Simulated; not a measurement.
Molecular dynamics of BFH6N2O

Input file:

```yaml
crystal:
  periodic: [false, false, false]
  atoms:
    - { symbol: B, position_ang: [-0.002413, 0.189303, -0.03721] }
    - { symbol: O, position_ang: [0.101674, -0.445016, 1.409482] }
    - { symbol: H, position_ang: [-0.767573, -0.87982, 1.527728] }
    - { symbol: "N", position_ang: [1.216336, -0.005559, -0.76172] }
    - { symbol: H, position_ang: [2.08157, -0.123967, -0.23354] }
    - { symbol: H, position_ang: [1.36661, 0.527038, -1.61875] }
    - { symbol: "N", position_ang: [-1.323262, 0.06163, -0.635461] }
    - { symbol: H, position_ang: [-1.983923, 0.819598, -0.451581] }
    - { symbol: H, position_ang: [-1.352768, -0.205748, -1.620694] }
    - { symbol: F, position_ang: [-0.097267, 1.690764, 0.924159] }
    - { symbol: H, position_ang: [-0.02538, 0.69398, 1.625689] }
basis:
  gaussian: { orbitals: def2-SVP }
hamiltonian:
  xc: pbe
md:
  timestep: 0.5
  n_steps: 200
  ensemble: nve
  temperature: 100.0
  initial_velocities: maxwell_boltzmann
  seed: 10762
```

Launched with:

```bash
$ dft run input.yaml --threads 2 --pin off --max-ram 3072MiB --backend cpu --events-out ev --progress --plain --runs-dir out
```

It starts at the highest image of a converged band. Of that band: The profile has 3 maxima (images 2, 4, 7) with wells between them (images 3, 6): this band takes more than one step, which may be the mechanism or a detour left from its start path. A vibrational analysis at the climbing image gives one clearly imaginary mode, 680i cm⁻¹: a first-order saddle point.

Output, in part (one step line in 4, the closing report, with atoms numbered from 0):

```
md step     0: t =     0.00 fs  T =   100.0 K  F+E_penalty+E_count = -8504.91254065 eV  E_kin = 0.116334 eV  conserved = -8504.79620665 eV  (27 SCF iters)
md step     4: t =     2.00 fs  T =    70.7 K  F+E_penalty+E_count = -8504.87773506 eV  E_kin = 0.082252 eV  conserved = -8504.79548259 eV  (32 SCF iters)
md step     8: t =     4.00 fs  T =    67.9 K  F+E_penalty+E_count = -8504.87499136 eV  E_kin = 0.079010 eV  conserved = -8504.79598154 eV  (31 SCF iters)
md step    12: t =     6.00 fs  T =    47.2 K  F+E_penalty+E_count = -8504.85043443 eV  E_kin = 0.054883 eV  conserved = -8504.79555112 eV  (31 SCF iters)
md step    16: t =     8.00 fs  T =    58.5 K  F+E_penalty+E_count = -8504.86369721 eV  E_kin = 0.068036 eV  conserved = -8504.79566167 eV  (32 SCF iters)
md step    20: t =    10.00 fs  T =    85.9 K  F+E_penalty+E_count = -8504.89590141 eV  E_kin = 0.099926 eV  conserved = -8504.79597509 eV  (32 SCF iters)
md step    24: t =    12.00 fs  T =    91.8 K  F+E_penalty+E_count = -8504.90231388 eV  E_kin = 0.106814 eV  conserved = -8504.79550027 eV  (32 SCF iters)
md step    28: t =    14.00 fs  T =   126.1 K  F+E_penalty+E_count = -8504.94273044 eV  E_kin = 0.146650 eV  conserved = -8504.79608013 eV  (31 SCF iters)
md step    32: t =    16.00 fs  T =   124.5 K  F+E_penalty+E_count = -8504.94023313 eV  E_kin = 0.144798 eV  conserved = -8504.79543481 eV  (31 SCF iters)
md step    36: t =    18.00 fs  T =   166.8 K  F+E_penalty+E_count = -8504.98988714 eV  E_kin = 0.194011 eV  conserved = -8504.79587640 eV  (28 SCF iters)
md step    40: t =    20.00 fs  T =   204.6 K  F+E_penalty+E_count = -8505.03369779 eV  E_kin = 0.238072 eV  conserved = -8504.79562586 eV  (30 SCF iters)
md step    44: t =    22.00 fs  T =   266.0 K  F+E_penalty+E_count = -8505.10518007 eV  E_kin = 0.309432 eV  conserved = -8504.79574778 eV  (29 SCF iters)
md step    48: t =    24.00 fs  T =   334.8 K  F+E_penalty+E_count = -8505.18540673 eV  E_kin = 0.389468 eV  conserved = -8504.79593845 eV  (30 SCF iters)
md step    52: t =    26.00 fs  T =   382.2 K  F+E_penalty+E_count = -8505.24029097 eV  E_kin = 0.444633 eV  conserved = -8504.79565767 eV  (30 SCF iters)
md step    56: t =    28.00 fs  T =   439.7 K  F+E_penalty+E_count = -8505.30775245 eV  E_kin = 0.511574 eV  conserved = -8504.79617824 eV  (30 SCF iters)
md step    60: t =    30.00 fs  T =   444.4 K  F+E_penalty+E_count = -8505.31272288 eV  E_kin = 0.516989 eV  conserved = -8504.79573430 eV  (29 SCF iters)
md step    64: t =    32.00 fs  T =   450.0 K  F+E_penalty+E_count = -8505.31960461 eV  E_kin = 0.523525 eV  conserved = -8504.79607969 eV  (30 SCF iters)
md step    68: t =    34.00 fs  T =   428.1 K  F+E_penalty+E_count = -8505.29381242 eV  E_kin = 0.498057 eV  conserved = -8504.79575541 eV  (29 SCF iters)
md step    72: t =    36.00 fs  T =   424.7 K  F+E_penalty+E_count = -8505.28978805 eV  E_kin = 0.494109 eV  conserved = -8504.79567936 eV  (29 SCF iters)
md step    76: t =    38.00 fs  T =   452.1 K  F+E_penalty+E_count = -8505.32198073 eV  E_kin = 0.525956 eV  conserved = -8504.79602476 eV  (30 SCF iters)
md step    80: t =    40.00 fs  T =   462.7 K  F+E_penalty+E_count = -8505.33397063 eV  E_kin = 0.538255 eV  conserved = -8504.79571541 eV  (30 SCF iters)
md step    84: t =    42.00 fs  T =   486.6 K  F+E_penalty+E_count = -8505.36215605 eV  E_kin = 0.566071 eV  conserved = -8504.79608477 eV  (30 SCF iters)
md step    88: t =    44.00 fs  T =   487.9 K  F+E_penalty+E_count = -8505.36322347 eV  E_kin = 0.567621 eV  conserved = -8504.79560259 eV  (29 SCF iters)
md step    92: t =    46.00 fs  T =   524.9 K  F+E_penalty+E_count = -8505.40652247 eV  E_kin = 0.610633 eV  conserved = -8504.79588902 eV  (30 SCF iters)
md step    96: t =    48.00 fs  T =   562.2 K  F+E_penalty+E_count = -8505.44989303 eV  E_kin = 0.653997 eV  conserved = -8504.79589558 eV  (29 SCF iters)
md step   100: t =    50.00 fs  T =   589.1 K  F+E_penalty+E_count = -8505.48122522 eV  E_kin = 0.685311 eV  conserved = -8504.79591372 eV  (30 SCF iters)
md step   104: t =    52.00 fs  T =   594.4 K  F+E_penalty+E_count = -8505.48762855 eV  E_kin = 0.691542 eV  conserved = -8504.79608634 eV  (31 SCF iters)
md step   108: t =    54.00 fs  T =   558.2 K  F+E_penalty+E_count = -8505.44501693 eV  E_kin = 0.649343 eV  conserved = -8504.79567344 eV  (30 SCF iters)
md step   112: t =    56.00 fs  T =   539.9 K  F+E_penalty+E_count = -8505.42396714 eV  E_kin = 0.628076 eV  conserved = -8504.79589088 eV  (30 SCF iters)
md step   116: t =    58.00 fs  T =   525.0 K  F+E_penalty+E_count = -8505.40631362 eV  E_kin = 0.610756 eV  conserved = -8504.79555808 eV  (30 SCF iters)
md step   120: t =    60.00 fs  T =   555.1 K  F+E_penalty+E_count = -8505.44158575 eV  E_kin = 0.645828 eV  conserved = -8504.79575814 eV  (30 SCF iters)
md step   124: t =    62.00 fs  T =   606.3 K  F+E_penalty+E_count = -8505.50110946 eV  E_kin = 0.705366 eV  conserved = -8504.79574393 eV  (30 SCF iters)
md step   128: t =    64.00 fs  T =   674.7 K  F+E_penalty+E_count = -8505.58071400 eV  E_kin = 0.784901 eV  conserved = -8504.79581302 eV  (29 SCF iters)
md step   132: t =    66.00 fs  T =   747.2 K  F+E_penalty+E_count = -8505.66526267 eV  E_kin = 0.869198 eV  conserved = -8504.79606502 eV  (28 SCF iters)
md step   136: t =    68.00 fs  T =   786.5 K  F+E_penalty+E_count = -8505.71088766 eV  E_kin = 0.914994 eV  conserved = -8504.79589403 eV  (29 SCF iters)
md step   140: t =    70.00 fs  T =   805.3 K  F+E_penalty+E_count = -8505.73292564 eV  E_kin = 0.936879 eV  conserved = -8504.79604682 eV  (28 SCF iters)
md step   144: t =    72.00 fs  T =   792.1 K  F+E_penalty+E_count = -8505.71726651 eV  E_kin = 0.921533 eV  conserved = -8504.79573314 eV  (28 SCF iters)
md step   148: t =    74.00 fs  T =   796.2 K  F+E_penalty+E_count = -8505.72221495 eV  E_kin = 0.926297 eV  conserved = -8504.79591812 eV  (28 SCF iters)
md step   152: t =    76.00 fs  T =   808.4 K  F+E_penalty+E_count = -8505.73631060 eV  E_kin = 0.940462 eV  conserved = -8504.79584882 eV  (28 SCF iters)
md step   156: t =    78.00 fs  T =   824.9 K  F+E_penalty+E_count = -8505.75571014 eV  E_kin = 0.959607 eV  conserved = -8504.79610294 eV  (28 SCF iters)
md step   160: t =    80.00 fs  T =   803.8 K  F+E_penalty+E_count = -8505.73096154 eV  E_kin = 0.935052 eV  conserved = -8504.79590928 eV  (28 SCF iters)
md step   164: t =    82.00 fs  T =   770.7 K  F+E_penalty+E_count = -8505.69238913 eV  E_kin = 0.896616 eV  conserved = -8504.79577285 eV  (28 SCF iters)
md step   168: t =    84.00 fs  T =   765.9 K  F+E_penalty+E_count = -8505.68684316 eV  E_kin = 0.891044 eV  conserved = -8504.79579960 eV  (28 SCF iters)
md step   172: t =    86.00 fs  T =   793.9 K  F+E_penalty+E_count = -8505.71939942 eV  E_kin = 0.923532 eV  conserved = -8504.79586751 eV  (28 SCF iters)
md step   176: t =    88.00 fs  T =   822.8 K  F+E_penalty+E_count = -8505.75336046 eV  E_kin = 0.957153 eV  conserved = -8504.79620738 eV  (28 SCF iters)
md step   180: t =    90.00 fs  T =   793.2 K  F+E_penalty+E_count = -8505.71872638 eV  E_kin = 0.922797 eV  conserved = -8504.79592974 eV  (28 SCF iters)
md step   184: t =    92.00 fs  T =   736.0 K  F+E_penalty+E_count = -8505.65226533 eV  E_kin = 0.856200 eV  conserved = -8504.79606554 eV  (28 SCF iters)
md step   188: t =    94.00 fs  T =   653.7 K  F+E_penalty+E_count = -8505.55613458 eV  E_kin = 0.760433 eV  conserved = -8504.79570184 eV  (29 SCF iters)
md step   192: t =    96.00 fs  T =   601.4 K  F+E_penalty+E_count = -8505.49548457 eV  E_kin = 0.699594 eV  conserved = -8504.79589057 eV  (29 SCF iters)
md step   196: t =    98.00 fs  T =   557.3 K  F+E_penalty+E_count = -8505.44402137 eV  E_kin = 0.648274 eV  conserved = -8504.79574736 eV  (31 SCF iters)
md step   200: t =   100.00 fs  T =   536.5 K  F+E_penalty+E_count = -8505.41983674 eV  E_kin = 0.624096 eV  conserved = -8504.79574091 eV  (29 SCF iters)
Total energy: -8505.41987107 eV, -312.5684150813 hartree
Atom 0 at    -0.012488     0.837320    -0.332775 Å, force     0.126989     1.343372    -0.180969 eV/Å
Atom 1 at    -0.074030    -1.568547     2.126506 Å, force     0.175354     0.022161    -0.791912 eV/Å
Atom 2 at    -0.222412    -1.155197     1.235428 Å, force    -0.272270    -0.151232     0.764553 eV/Å
Atom 3 at     1.249625     0.316943    -0.895032 Å, force    -0.698581     0.800244     1.046163 eV/Å
Atom 4 at     2.054218     0.945812    -0.706936 Å, force    -0.422560    -0.191244    -0.126862 eV/Å
Atom 5 at     1.411963    -0.509611    -0.315766 Å, force     0.395925    -0.650681    -0.223763 eV/Å
Atom 6 at    -1.266135     0.140968    -0.503520 Å, force     0.639041     1.333653     1.251002 eV/Å
Atom 7 at    -2.074403     0.552525    -0.009605 Å, force     0.203074    -0.346845    -0.413598 eV/Å
Atom 8 at    -1.487488    -0.500320    -1.251911 Å, force     0.052143    -0.312890    -0.194180 eV/Å
Atom 9 at    -0.021406     2.095702     0.357849 Å, force    -0.154722    -2.056009    -0.995823 eV/Å
Atom 10 at    -0.152735    -0.834911     2.759374 Å, force    -0.044393     0.209471    -0.134610 eV/Å
Dipole moment:    -0.198372     0.086670    -0.117580 e Å
```

All steps were run. The conserved energy stayed within 0.077 meV per atom of its start (net change 0.042 meV per atom), so the integration is sound. The kinetic energy rose, since the run started high on the potential surface and went downhill. It ends in pieces (BFH4N2 + H2O), so much of that is their flight and rotation, not heat. A run of 0.1 ps of so small a system gives no equilibrium averages. The orbitals stay closed-shell, which can raise the energy where a bond breaks towards radicals; this wasn't checked here.

Between its relaxed ends the band would form B1–F10, O2–H11 and break B1–O2, F10–H11. These pairs go: B1–F10 1.79 → 1.44 Å, O2–H11 1.17 → 0.97 Å, B1–O2 1.58 → 3.44 Å, F10–H11 1.22 → 3.79 Å. In the last frame they stand as after the step (other bonds may differ from the relaxed reactants and products). It ends as BFH4N2 + H2O. Pairs count as bonded within 1.25 times the sum of covalent radii (0.12 Å more for H–H).

Last frame:

```xyz
11
Properties=species:S:1:pos:R:3
B -0.013 0.837 -0.333
O -0.074 -1.569 2.127
H -0.222 -1.155 1.235
N 1.250 0.317 -0.895
H 2.054 0.946 -0.707
H 1.412 -0.510 -0.316
N -1.266 0.141 -0.503
H -2.074 0.552 -0.010
H -1.488 -0.500 -1.252
F -0.021 2.096 0.358
H -0.153 -0.835 2.759
```

The run took 2.7 min on 2 threads of Intel(R) Xeon(R) 6975P-C (Granite Rapids), on a shared host, peak memory 0.15 GiB.
